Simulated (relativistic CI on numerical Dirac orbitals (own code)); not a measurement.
# Forbidden transitions in No⁴²⁺

Method of calculation: Dirac-Coulomb-Breit CI, separate exchange-only KLI orbitals for each configuration, model QED (radiative potential, 1s self-energy scaled to tabulated hydrogen-like ionisation energies), unscaled Slater integrals (own radial code, finite nucleus).

CI space (outside the closed core [Kr]): 4d10.4f14, 4d10.4f13.5s, 4d10.4f12.5s2, 4d10.4f13.5p, 4d10.4f12.5s.5p, 4d10.4f13.5d, 4d10.4f12.5p2, 4d10.4f12.5s.5d, 4d9.4f14.5s, 4d9.4f13.5s2, 4d10.4f13.5f, 4d10.4f12.5p.5d, 4d9.4f13.5s.5p, 4d9.4f14.5p, 4d10.4f13.6s, 4d10.4f12.5d2. Levels of other configurations are missing.

```tsv
λ vac (Å)	Lower	Upper	Type	A (s⁻¹)	gf	Branching (%)
22.918	4d10.4f13.5s 3F°_4 [2]	4d10.4f12.5s.5p 3P°_2 [128]	E2	1.89e+08	7.43e-05	5.4
23.165	4d10.4f13.5s 3F°_4 [2]	4d10.4f12.5s.5p 3H°_6 [124]	E2	2.28e+07	2.39e-05	4.4
23.189	4d10.4f13.5s 1F°_3 [3]	4d10.4f12.5s.5p 3F°_2 [126]	E2	1.56e+08	6.30e-05	2.5
23.202	4d10.4f13.5s 3F°_4 [2]	4d10.4f12.5s.5p 3F°_4 [122]	E2	1.42e+08	1.03e-04	4.6
23.303	4d10.4f13.5s 1F°_3 [3]	4d10.4f12.5s.5p 3G°_4 [120]	E2	3.13e+08	2.29e-04	11.1
29.369	4d10.4f13.5s 3F°_2 [4]	4d10.4f12.5s.5p 3P°_0 [99]	E2	7.29e+07	9.42e-06	13.7
32.946	4d10.4f13.5s 3F°_2 [4]	4d10.4f12.5s.5p 3P°_0 [47]	E2	8.96e+05	1.46e-07	2.5
81.574	4d10.4f12.5s.5p 5G°_6 [31]	4d10.4f12.5s.5p 5I°_8 [114]	E2	3.30e+06	5.60e-05	16.4
81.733	4d10.4f12.5s.5p 3K°_6 [67]	4d10.4f12.5s.5p 3K°_8 [159]	E2	1.95e+06	3.31e-05	9.7
82.071	4d10.4f12.5s.5p 3D°_1 [44]	4d10.4f12.5s.5p 3P°_0 [132]	M1	1.50e+07	1.52e-05	4.3
85.135	4d10.4f12.5s.5p 3H°_6 [77]	4d10.4f12.5s.5p 3K°_8 [159]	E2	2.04e+06	3.77e-05	10.2
85.220	4d10.4f12.5s.5p 3K°_7 [78]	4d10.4f12.5s.5p 3K°_8 [159]	E2	1.22e+06	2.25e-05	6.1
85.220	4d10.4f12.5s.5p 3K°_7 [78]	4d10.4f12.5s.5p 3K°_8 [159]	M1	1.46e+07	2.70e-04	72.9
85.250	4d10.4f12.5s.5p 3I°_7 [37]	4d10.4f12.5s.5p 5I°_8 [114]	E2	1.27e+06	2.35e-05	6.3
85.250	4d10.4f12.5s.5p 3I°_7 [37]	4d10.4f12.5s.5p 5I°_8 [114]	M1	1.45e+07	2.69e-04	72.1
85.456	4d10.4f12.5s.5p 3H°_6 [38]	4d10.4f12.5s.5p 5I°_8 [114]	E2	9.98e+05	1.86e-05	5.0
537.19	4d10.4f12.5s2 3H_5 [22]	4d10.4f12.5s2 3H_4 [28]	M1	1.43e+05	5.57e-05	18.6
545.72	4d10.4f13.5s 3F°_4 [2]	4d10.4f13.5s 3F°_3 [5]	M1	8.35e+04	2.61e-05	n/a
588.79	4d10.4f12.5s2 3H_6 [18]	4d10.4f12.5s2 3H_5 [22]	M1	1.21e+05	6.92e-05	70.4
597.26	4d10.4f13.5s 1F°_3 [3]	4d10.4f13.5s 3F°_2 [4]	M1	7.94e+04	2.12e-05	100.0
```

Terms are leading LS components. Brackets give the number of a level in order of energy, since labels repeat. The list gives strong lines, with weight on those to low levels, among the lowest 200 of 1948 levels, so that lines to higher ones, which can be the strongest, are missing. Levels whose partners in the same complex of configurations lie outside the list can be far off, and so can their lines. Rates are taken at the computed energies, electric ones in the length gauge.

At this charge energies of transitions that change n are usually good to better than 1 %, and those within a shell (Δn = 0) to a few per cent.

(1) From the table, what is the radiative lifetime of 4d10.4f12.5s.5p 5I°_8?

Results:

(1) The listed rates from this level add up to about 2.01e+07 s⁻¹, 100 % of its decay; with all channels τ = 4.97e-08 s.

LS names give the leading component of a level, which can be under half, so a name can repeat, a term be missing and a line seem to break the LS rules.

The calculation behind this took 1.4 s (wall time) on one thread (processor not recorded).
